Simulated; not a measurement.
Values are calculated unless marked as measured or tabulated.
Fm IV, 97 electrons, occupied as [Rn] 5f11. Level of theory: scalar-relativistic Kohn-Sham, HCTH/407, spin-unpolarised, spherical densities, finite nucleus; Fermi nuclear charge, rms radius 5.89 fm (estimated from 0.836 A^(1/3) + 0.57 fm) (a radial shooting solver on a logarithmic mesh with Libxc functionals).

Unscreened Slater integrals over Kohn-Sham orbitals (eV).

\begin{tabular}{lr}
integral & value \\ \hline
F0(5f,5f) & 23.575 \\
F2(5f,5f) & 11.701 \\
F4(5f,5f) & 7.6454 \\
F6(5f,5f) & 5.6166 \\
F0(5f,6p) & 18.150 \\
F2(5f,6p) & 7.8280 \\
G2(5f,6p) & 4.8847 \\
G4(5f,6p) & 3.6424 \\
F0(5f,6s) & 21.141 \\
G3(5f,6s) & 6.4085 \\
F0(5f,5d) & 27.202 \\
F2(5f,5d) & 13.112 \\
F4(5f,5d) & 8.5258 \\
G1(5f,5d) & 15.800 \\
G3(5f,5d) & 9.7937 \\
G5(5f,5d) & 7.0035 \\
F0(6p,6p) & 15.890 \\
F2(6p,6p) & 8.7121 \\
F0(6p,6s) & 17.435 \\
G1(6p,6s) & 10.657 \\
F0(6p,5d) & 19.436 \\
F2(6p,5d) & 6.3439 \\
G1(6p,5d) & 1.7692 \\
G3(6p,5d) & 1.7061 \\
F0(6s,6s) & 19.797 \\
F0(6s,5d) & 23.320 \\
G2(6s,5d) & 3.9777 \\
F0(5d,5d) & 33.016 \\
F2(5d,5d) & 17.448 \\
F4(5d,5d) & 11.913 \\
\end{tabular}

Derived for the open shells (J is the average intra-shell exchange parameter used in DFT+U). 5f: F4/F2 = 0.653, F6/F2 = 0.480, J = (286 F2 + 195 F4 + 250 F6)/6435 = 0.9699 eV.

Cost: the calculation behind this needed 0.18 s of wall time on one thread (processor not recorded).
